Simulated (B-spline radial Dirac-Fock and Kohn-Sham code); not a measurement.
# Auger decay of the 2p3/2 hole in Es⁷⁺

System: Es⁷⁺ in the configuration [Rn] 5f6.

Method: independent-particle radiative and Coulomb Auger rates from relativistic LDA hole-state orbitals, with Dirac-Fock energies. Computed with a B-spline atomic structure program. Kinetic energies are configuration averages from the vacuum level; the two-hole energies are estimated from single-hole states.

```csv
transition,kinetic energy (eV),width (meV),share (%)
L3-M1M3,7907.5,158,3.2
L3-M2M3,8315.1,272,5.4
L3-M1M5,8789.0,59.3,1.2
L3-M2M5,9203.3,86.4,1.7
L3-M3M3,9618.1,288,5.8
L3-M3M4,10261.0,330,6.6
L3-M3M5,10517.1,402,8.0
L3-M4M4,10899.1,44.6,0.9
L3-M4M5,11148.0,868,17.3
L3-M5M5,11400.9,532,10.6
L3-M2N3,12293.8,47.9,1.0
L3-M3N1,13038.3,43.2,0.9
L3-M3N2,13231.9,66.9,1.3
L3-M3N3,13593.5,124,2.5
L3-M3N4,13897.5,78.9,1.6
L3-M3N5,13962.6,94.5,1.9
L3-M4N3,14241.5,52.8,1.1
L3-M5N3,14490.5,72.7,1.5
L3-M4N5,14611.3,145,2.9
L3-M5N4,14795.0,176,3.5
L3-M5N5,14861.3,205,4.1
L3-M5N6,15264.0,54.8,1.1
L3-M5N7,15283.7,46.4,0.9
L3-M5O5,15732.3,44.1,0.9
```

The listed channels hold 86 % of the non-radiative rate. Summed by principal shells, of 5.00 eV in all: LMM 61.6 %, LMN 27.7 %, LMO 5.8 %, LNN 2.8 %, LNO 1.2 %, LMP 0.5 %.
